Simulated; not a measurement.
Reaction (hydrogenolysis of a B–N bond): `N=COBN` + H₂ → `BOC=N` + NH₃

Isolated molecules relaxed with PBE0-D4/def2-TZVP; ΔE leaves out vibrations. CCSD(T)/CBS adds triple-zeta CCSD(T) − MP2 to the extrapolated MP2 energy (def2 sets, frozen cores). This one scheme is used for every species. DFT in def2-TZVPP. Each species was taken in one conformer, which may not be the lowest.

`N=COBN`:

Z-matrix (Å, degrees):
```
C
O 1 1.332
N 1 1.263 2 124.8
H 1 1.094 2 110.3 3 180.0
B 2 1.402 1 126.6 3 -0.0
H 3 1.015 1 110.1 2 180.0
N 5 1.383 2 123.5 1 0.0
H 5 1.194 2 114.5 1 -180.0
H 7 1.009 5 120.9 2 0.0
H 7 1.004 5 122.0 2 -180.0
```

H₂:

Z-matrix (Å, degrees):
```
H
H 1 0.746
```

`BOC=N`:

```xyz
8

B    -1.176   -0.752    0.533
O    -0.527    0.444    0.589
C     0.541    0.746   -0.189
N     1.432   -0.096   -0.444
H    -0.942   -1.521   -0.348
H    -1.999   -0.930    1.379
H     0.512    1.793   -0.497
H     2.158    0.317   -1.023
```

NH₃:

```xyz
4

N    -0.008    0.191    0.207
H     0.148    0.623   -0.695
H     0.734   -0.484    0.347
H    -0.874   -0.330    0.141
```

```json
{"level": "BLYP-D4", "ΔE (kJ/mol)": "122.3"}
{"level": "LC-ωPBE", "ΔE (kJ/mol)": "114.2"}
```

(1) What does CCSD(T)/CBS give? (Estimate.)

Largest T1 diagnostic among the species: 0.015.

Answers

(1) The program gave: +114.5 kJ/mol. The listed levels differ from it by 7.8, -0.3 kJ/mol.

Leaving LDA and LC-ωPBE aside and taking each functional with its dispersion term where it has one, the values, not all of them listed here, spread over 10.1 kJ/mol, from B2PLYP to r2SCAN-D4. LDA lies +22.8 kJ/mol from PBE without D4. In def2-TZVPP, CCSD(T) changes the Hartree–Fock value by +18.1 kJ/mol (the triples alone add +4.6 kJ/mol) and MP2 changes it by +23.8 kJ/mol.

CCSD(T)/CBS has its own doubt, a few kJ/mol and more with outer-core shells, so smaller differences from it don't rank the levels.

Wall-clock times of runs on species here (2 to 10 atoms): BLYP-D4/def2-TZVPP single point (4 runs), 0.1 to 2.9 s each; PBE0-D4/def2-TZVPP single point (4 runs), 0.05 to 3.4 s each; LC-wPBE/def2-TZVPP single point (3 runs), 0.75 to 3.4 s each; PBE0-D4/def2-TZVP relaxation (4 runs), 0.15 to 41 s each; CCSD(T)/def2-TZVPP single point (4 runs), 0.1 s to 2.9 min each; PBE0-D4/def2-TZVP vibrational analysis (4 runs), 0.15 s to 3 min each. They ran on 2 threads of AMD EPYC 7R13 or Arm Neoverse V1 (where recorded). Some hosts were shared, so the times are rough. The program was a development build.
